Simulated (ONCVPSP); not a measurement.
Pseudopotential generation for Nb: ONCV, PBE, scalar-relativistic.

```json
{
 "Element": "niobium (Nb)",
 "Generator": "ONCVPSP 4.0.1",
 "Type": "optimised norm-conserving Vanderbilt (ONCV)",
 "Functional": "PBE",
 "Relativity": "scalar-relativistic",
 "Frozen core": "[Kr]",
 "Valence charge": "5",
 "Reference configuration": "4d4 5s1",
 "Partial waves": "5s: rc 1.35 bohr, ncon 3, nbas 6, qcut 3.8 1/bohr, 2 projectors, debl 1.8 Ha; p scattering state at 0.09 Ha: rc 1.95 bohr, ncon 4, nbas 8, qcut 4.6 1/bohr, 3 projectors, debl 0.5 Ha; 4d: rc 2.35 bohr, ncon 4, nbas 8, qcut 5.5 1/bohr, 1 projector",
 "Local potential": "polynomial inside 1.00 bohr (lpopt 5, dvloc0 3 Ha)",
 "Core correction": "none"
}
```

All-electron outer shells of the reference configuration (PBE, scalar-relativistic, ld1.x):

```json
{"shell": "4p", "level (eV)": "-34.52", "outermost node (bohr)": "0.54", "outermost maximum (bohr)": "1.12"}
{"shell": "5s", "level (eV)": "-3.98", "outermost node (bohr)": "1.41", "outermost maximum (bohr)": "3.08"}
{"shell": "4d", "level (eV)": "-3.04", "outermost node (bohr)": "0.55", "outermost maximum (bohr)": "1.49"}
```

Task: Does the generator finish with these settings?

Result: No. ONCVPSP 4.0.1 stopped with "ERROR pspot: first pseudo wave function has node, program will stop": the optimised pseudo-wave of the first projector has a node, so the radial equation cannot be inverted for a potential. The 5s radius of 1.35 bohr lies inside the outermost node of the all-electron wave at 1.41 bohr. It happened in the s channel.

Run time: the ONCVPSP run behind this lasted 0.38 s of wall time on one thread (processor not recorded).
